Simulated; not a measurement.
Reactions of `NCC1BN1`.

Program: an electronic-structure code. Geometries: PBE0-D4/def2-TZVP. ΔE: electronic, gas phase. CCSD(T)/CBS adds triple-zeta CCSD(T) − MP2 to the extrapolated MP2 energy (def2 sets, frozen cores). This one scheme is used for every species, atoms too. DFT in def2-TZVPP. B3LYP here is the variant with VWN-RPA as its local correlation; programs differ in this. No spin–orbit coupling; open shells (•) take unrestricted orbitals. Spin–orbit coupling would lower the free atoms: a little for B, C. One conformer a species, not always the lowest.

| reaction | MP2/CBS(def2) (kcal/mol) | ωB97X-V (kcal/mol) | B3LYP-D4 (kcal/mol) | PBE0-D4 (kcal/mol) | CCSD(T)/CBS(def2) (kcal/mol) |
| --- | --- | --- | --- | --- | --- |
| `NCC1BN1` + H₂O → `OC1BN1` + CH₃NH₂ | 11.4 | 7.3 | 7.0 | 8.0 | 10.0 |
| `NCC1BN1` + H₂ → `CC1BN1` + NH₃ | -22.6 | -22.1 | -22.5 | -22.5 | -22.7 |
| `NCC1BN1` + ethanol → `CCOCN` + `B1CN1` | 4.3 | 2.0 | 1.9 | 2.9 | 3.6 |
| `NCC1BN1` + H–F → `FC1BN1` + CH₃NH₂ | 10.4 | 4.2 | 4.0 | 5.7 | 8.2 |
| `NCC1BN1` + `CCN` → `CCNCN` + `B1CN1` | 5.6 | 4.6 | 4.6 | 5.1 | 5.3 |
| `NCC1BN1` → `NC1BN1` + `[CH2]` (triplet) | 103.7 | 103.3 | 98.4 | 99.7 | 100.9 |
| `NCC1BN1` → B• + 2 C• + 7 H• + 2 N• | 1102.2 | 1092.9 | 1093.7 | 1098.3 | 1083.5 |

Largest T1 diagnostic: 0.014, for B•.

Wall-clock times of runs on species here (2 to 15 atoms): PBE0-D4/def2-TZVPP single point (16 runs), 0.05 to 3.3 s each on 2 to 4 threads; PBE0-D4/def2-TZVP vibrational analysis (12 runs), 0.15 s to 2.2 min each on 2 threads. They ran on various AMD EPYC, Arm Neoverse and Intel Xeon processors (where recorded). Some hosts were shared with other jobs. The program was a development build.
